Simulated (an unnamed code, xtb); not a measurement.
**AlBClO: which of two structures lies lower**

Structure I: a doublet given by its coordinates. Structure II: `[Al][O][B]Cl`, a doublet. Both are isolated molecules in the gas phase, relaxed with B3LYP-D3(BJ)/def2-SVP; the shapes shown needn't be the lowest conformers.

I (Å):

```yaml
atoms:
  - { symbol: Al, position_ang: [0.1491, 0.6934, -1.9474] }
  - { symbol: B, position_ang: [-0.5300, -0.8028, -0.3279] }
  - { symbol: Cl, position_ang: [-0.9332, -2.1160, 0.7511] }
  - { symbol: O, position_ang: [-0.7344, 0.4836, -0.3160] }
```

Close contacts (Å): Al1–B2 2.31, Al1–O4 1.87, B2–Cl3 1.75, B2–O4 1.30.

II (Å):

```xyz
4

Al   -0.1076    3.8079   -3.9753
B     0.4484    1.4368   -2.1060
Cl   -0.7815    0.2953   -1.5247
O     0.2085    2.4530   -2.9077
```

Runs give these differences E(II) − E(I): GFN2-xTB −13.55 kcal/mol; HF/STO-3G −14.97 kcal/mol (at GFN2-xTB geometries); r2SCAN-D4/def2-SVP −0.95 kcal/mol (at GFN2-xTB geometries).

Task: Estimate E(II) − E(I) at the level CCSD(T)/def2-SVP + ΔMP2/def2-TZVPP.

Result: Not settled: CCSD(T)/def2-SVP + ΔMP2/def2-TZVPP gives E(II) − E(I) = −1.67 kcal/mol, but this leans on the basis-set step: CCSD(T) alone gives −0.98 kcal/mol.

Level by level:

| level | geometry | E(II) − E(I) (kcal/mol) | departure from the last row (kcal/mol) | job, with rough time for the two |
| --- | --- | --- | --- | --- |
| GFN2-xTB | GFN2-xTB | −13.55 | −11.88 | optimisation |
| HF/STO-3G | GFN2-xTB | −14.97 | −13.30 | single point, 3.7 s |
| r2SCAN-D4/def2-SVP | GFN2-xTB | −0.95 | +0.72 | single point, 14 s |
| B3LYP-D3(BJ)/def2-SVP | B3LYP-D3(BJ)/def2-SVP | −2.79 | −1.12 | optimisation, 2.3 min |
| HF/def2-SVP | B3LYP-D3(BJ)/def2-SVP | −10.10 | −8.43 | part of the CCSD(T) run |
| MP2/def2-SVP | B3LYP-D3(BJ)/def2-SVP | −1.95 | −0.28 | part of the CCSD(T) run |
| CCSD(T)/def2-SVP | B3LYP-D3(BJ)/def2-SVP | −0.98 | +0.69 | single point |
| CCSD(T)/def2-SVP + ΔMP2/def2-TZVPP | B3LYP-D3(BJ)/def2-SVP | −1.67 |  | single point, 63 s |

The largest departure from CCSD(T)/def2-SVP + ΔMP2/def2-TZVPP is that of HF/STO-3G, 13.30 kcal/mol. The last row adds to CCSD(T) the change of the MP2 difference between the two basis sets, here −0.69 kcal/mol.

With harmonic frequencies from B3LYP-D3(BJ)/def2-SVP (ideal gas, rigid rotor, one conformer each, 298.15 K, 1 atm): on the last row, ΔE + ΔZPE = −1.74, ΔH = −1.68, ΔG = −1.96 kcal/mol.

Open shells are spin-unrestricted. The correlated steps freeze 12 core orbitals. Codes used: unnamed code, xtb 6.7.1; the last row on 1 thread of Intel(R) Xeon(R) Processor @ 2.50GHz (Skylake/Cascade Lake) on a shared host.
